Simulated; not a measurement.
Born–Oppenheimer molecular dynamics of CH$_{7}$BClN (11 atoms, charge 0, multiplicity 1). It starts at the highest image of a converged band. Of that band: The profile has 2 maxima (images 1, 3) with wells between them (image 2): this band takes more than one step, which may be the mechanism or a detour left from its start path. A vibrational analysis at the climbing image gives one clearly imaginary mode, 749i cm⁻¹: a first-order saddle point.

The calculation used an electronic-structure code, RKS B3LYP-D4/6-31G*.

```
ensemble                      : NVE (velocity Verlet)
time step                     : 0.5 fs
steps asked                   : 200
starting velocities drawn for : 100 K
seed                          : 2729
```

First frame:

```xyz
11
Properties=species:S:1:pos:R:3
B -0.049 0.078 0.191
N -0.090 -0.206 1.678
H -0.996 -0.141 2.142
H 0.647 0.196 2.254
H 1.009 0.427 -0.222
C -1.378 0.094 -0.617
H -2.191 -0.476 -0.155
H -1.713 1.141 -0.716
H -1.227 -0.280 -1.634
Cl 0.490 -2.645 0.448
H 0.165 -1.375 1.466
```

(1) How far do the bonds stretch over the last three quarters of this one trajectory? (Pairs bonded in most of those frames.)

Answers

(1) 
| bond | mean (Å) | spread (Å) | shortest | longest |
| --- | --- | --- | --- | --- |
| B1–N2 | 1.410 | 0.013 | 1.38 | 1.43 |
| B1–H5 | 1.200 | 0.014 | 1.18 | 1.22 |
| B1–C6 | 1.579 | 0.025 | 1.54 | 1.63 |
| N2–H3 | 1.014 | 0.013 | 0.99 | 1.03 |
| N2–H4 | 1.012 | 0.008 | 1.00 | 1.03 |
| C6–H7 | 1.099 | 0.018 | 1.07 | 1.13 |
| C6–H8 | 1.099 | 0.007 | 1.09 | 1.11 |
| C6–H9 | 1.099 | 0.014 | 1.08 | 1.12 |
| Cl10–H11 | 1.306 | 0.053 | 1.23 | 1.39 |

Mean temperature of the second half: 414 K. The conserved energy stayed within 0.12 meV per atom of its start (net change 0.1 meV per atom), so the integration is sound. The kinetic energy rose, since the run started high on the potential surface and went downhill. It ends in pieces (CH6BN + ClH), so much of that is their flight and rotation, not heat. A run of 0.1 ps of so small a system gives no equilibrium averages. The orbitals stay closed-shell, which can raise the energy where a bond breaks towards radicals; this wasn't checked here.

Run time: 9.2 min on 1 thread of Arm Neoverse V2, with other jobs on the host, peak memory 0.15 GiB.
